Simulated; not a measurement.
Reaction (substitution at a C–N bond): `CCNCN` + `OB(O)S` → `CCSB(O)O` + `NCN`

Isolated molecules relaxed with PBE0-D4/def2-TZVP; ΔE leaves out vibrations. CCSD(T)/CBS is the MP2 limit (def2-TZVPP, def2-QZVPP) plus CCSD(T) − MP2 in def2-TZVPP, frozen cores. Functionals use def2-TZVPP. One conformer a species, not always the lowest.

Task: Is it downhill or uphill in electronic energy at CCSD(T)/CBS, and by how much? (An estimate is asked.)

Result: The calculation gave: Downhill: ΔE = -0.28 eV.

Task: What do these levels give: PBE0-D4, ωB97X-V, PBE, CCSD(T)/def2-TZVPP, HF/def2-QZVPP, SCS-MP2/def2-QZVPP? (Best estimate.)

Result: Computed: PBE0-D4 -0.27, ωB97X-V -0.25, PBE -0.28, CCSD(T)/def2-TZVPP -0.24, HF/def2-QZVPP -0.18, SCS-MP2/def2-QZVPP -0.28 eV.

Largest T1 diagnostic among the species: 0.012.

In def2-TZVPP, CCSD(T) changes the Hartree–Fock value by −0.06 eV (the triples alone add −0.02 eV) and MP2 changes it by −0.11 eV.

Wall times of runs on species here: PBE0-D4/def2-TZVP vibrational analysis (2 runs), 65 to 88 s each. They ran on 2 threads of Arm Neoverse V1 (where recorded). Some shared hosts; development build.
